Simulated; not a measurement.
Values are calculated unless marked as measured or tabulated.
Am2+, configuration [Rn] 5f7 (the NIST ground configuration). Level of theory: Dirac Kohn-Sham, PBE, spin-unpolarised, spherical densities, point nucleus; open shells are shared between the two j in proportion to 2j + 1 (a radial shooting solver on a logarithmic mesh with Libxc functionals). Some entries of the table are withheld. Estimate them.

orbital  occ.  eigenvalue (eV)  <r^2> (bohr^2)  r(max) (bohr)
1s1/2       2        -125350.2       0.0002382       0.007638
2s1/2       2        -23707.24        0.003492        0.04615
2p1/2       2        -22874.75        0.002391        0.03265
2p3/2       4        -18375.68        0.003553        0.04199
3s1/2       2        -6054.472         0.02262         0.1305
3p1/2       2        -5677.800         0.02027         0.1206
3p3/2       4        -4632.237         0.02636         0.1391
3d3/2       4        -4046.984         0.01969         0.1067
3d5/2       6        -3838.982         0.02130         0.1115
4s1/2       2        -1580.376          0.1042         0.2900
4p1/2       2        -1409.375          0.1036            (1)
4p3/2       4        -1132.371          0.1304            (2)
4d3/2       4        -863.5605          0.1287         0.3084
4d5/2       6        -813.2186          0.1370         0.3185
4f5/2       6        -459.4145          0.1282         0.2688
4f7/2       8        -445.9345          0.1322         0.2732
5s1/2       2        -364.8389          0.4390         0.5975
5p1/2       2        -296.9619          0.4739         0.6130
5p3/2       4        -228.9012          0.5970         0.6855
5d3/2       4        -130.1308          0.7443            (3)
5d5/2       6        -120.0143          0.7969            (4)
6s1/2       2         -64.1752           2.155          1.268
6p1/2       2         -44.5722           2.715          1.383
6p3/2       4         -33.9072           3.665          1.589
5f5/2       3         -16.5636           2.119         0.9488
5f7/2       4         -15.3920           2.285         0.9688

Answer. 
(1) 4p1/2 r(max) (bohr): 0.2858
(2) 4p3/2 r(max) (bohr): 0.3212
(3) 5d3/2 r(max) (bohr): 0.7346
(4) 5d5/2 r(max) (bohr): 0.7579

The run behind this needed 0.25 s on one thread (processor not recorded).
